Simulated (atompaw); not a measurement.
Building the PAW (atompaw) potential for palladium (Pd) (PBE, scalar-relativistic).

```
Element                 : palladium
Generator               : atompaw 4.2.0.5
Type                    : PAW
Functional              : PBE
Relativity              : scalar-relativistic
Frozen core             : [Kr]
Valence charge          : 10
Reference configuration : 4d10 5s0 5p0
Partial waves           : 5s (bound, empty): rc 3.00 bohr; 5s channel at 4.3 Ry: rc 2.70 bohr; 5p (bound, empty): rc 3.00 bohr; 5p channel at 0.8 Ry: rc 3.00 bohr; 4d (bound): rc 1.80 bohr; 4d channel at 1.85 Ry: rc 1.80 bohr
Local potential         : bessel scheme, radius 2.90 bohr
Core correction         : smooth core density matched at 2.80 bohr
Augmentation charge     : sinc compensation charge, radius 2.90 bohr; PAW radius 3.00 bohr; waves and projectors: custom rrkj vanderbiltortho
```

All-electron outer shells of the reference configuration (PBE, scalar-relativistic, ld1.x):

```
shell  level (eV)  outermost node (bohr)  outermost maximum (bohr)
   4s      -85.33                   0.45                      0.85
   4p      -51.20                   0.46                      0.91
   4d       -4.05                   0.45                      1.10
   5s       -3.32                   1.15                      2.67
   5p       -0.31                   1.32                      4.52
```

(1) Estimate the cutoffs (Ry, on a coarse ladder) from which the occupation-weighted sum of valence levels, in a spherical-Bessel basis at the reference potential, stays within 10 and 1 mRy of its value at 400 Ry.

(2) Does the potential have ghost states?

(3) Is the overlap operator S = 1 + Σ q|β⟩⟨β| positive definite (Bessel basis up to 400 Ry)?

Results:

(1) 35 Ry and 55 Ry.

(2) No extra level below or beside the all-electron valence levels (s, p, d, f tested).

(3) Yes: its lowest eigenvalue is 0.61 (d channel).

Timing: the atompaw run behind this took 55 s (wall time) on one thread (processor not recorded).
